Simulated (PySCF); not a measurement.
A GIAO shielding run with PySCF 2.14 (density fitting, non-relativistic, gas phase) on SMILES C=C/C(C)=C(\Cl)S[SiH3], C$_{5}$H$_{9}$ClSSi:

```
$ OMP_NUM_THREADS=1 python probes_run.py task.json out

{"job": {"kind": "nmr", "xc": "PBE0", "basis": "pcSseg-1"}, "charge": 0, "multiplicity": 1}
C     -2.873589    -0.942090     1.064502
C     -1.548904    -0.987097     0.943513
C     -0.737157    -0.005453     0.250223
C     -1.431701     1.160157    -0.388751
C      0.601977    -0.123774     0.175043
Cl     1.440086    -1.456504     0.908834
S      1.637754     1.026409    -0.659088
Si     3.627659     0.241063    -0.302632
H     -3.406021    -1.713391     1.593858
H     -3.472978    -0.152116     0.647711
H     -1.015779    -1.814993     1.389801
H     -2.143301     0.805756    -1.132022
H     -0.717050     1.816989    -0.873611
H     -1.973853     1.726696     0.366129
H      3.867816     0.242654     1.132075
H      3.728250    -1.064986    -0.935188
H      4.409792     1.252710    -0.997030
```

Hardware: 1 thread of an Arm Neoverse N1, shared host. The job also computes population analyses, field gradients.

Q: How large is the calculation?

A: 86 electrons, 202 basis functions and 1116 auxiliary functions.

Q: How long does it take, and how much memory does it need?

A: 67 s of wall time, with 14 SCF cycles and 5 response iterations; peak memory 0.92 GiB. Times on a shared host scatter by some tens of per cent.
